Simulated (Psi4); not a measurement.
MP2, SCS-MP2 and SOS-MP2 from spin components

System: C$_{2}$H$_{4}$BClO$_{2}$, singlet, geometry from GFN2-xTB. Level: Psi4 with MP2/def2-SVPD. Sums are taken with unrounded values, so a last digit can differ.

Here is a job for Psi4.
```
memory 2 GB

molecule {
0 1
  B     1.21473670   -0.02019325    0.73757767
  Cl    0.11798235    0.44904454    1.96381279
  H     2.35787267   -0.13120691    0.96457739
  O     0.83427077   -0.19963522   -0.53487358
  C    -0.41042839   -0.32932320   -1.08964944
  C    -0.49796870    0.39054885   -2.40170389
  O    -1.26666194   -0.98565561   -0.58250026
  H    -1.45963502    0.19489023   -2.86593299
  H     0.30982656    0.05931489   -3.05021607
  H    -0.37793578    1.45918350   -2.23402337
}

set basis def2-svpd
set freeze_core true

energy('mp2')
print_variables()
```

It gave an SCF energy of -711.757725 Eh, a same-spin correlation energy of -0.231320 Eh and an opposite-spin one of -0.651394 Eh.

Task: Work out the MP2, SCS-MP2 (6/5 and 1/3) and SOS-MP2 (1.3 and 0) correlation and total energies.

Result: MP2: -0.651394 + (-0.231320) = -0.882715 Eh, total -712.640440 Eh, as the program printed. SCS-MP2: 1.2 × (-0.651394) + (-0.231320)/3 = -0.858780 Eh, total -712.616505 Eh. SOS-MP2: 1.3 × (-0.651394) = -0.846812 Eh, total -712.604538 Eh. Opposite spins carry 74 % of the MP2 correlation; same-spin pairs are already kept apart by exchange.
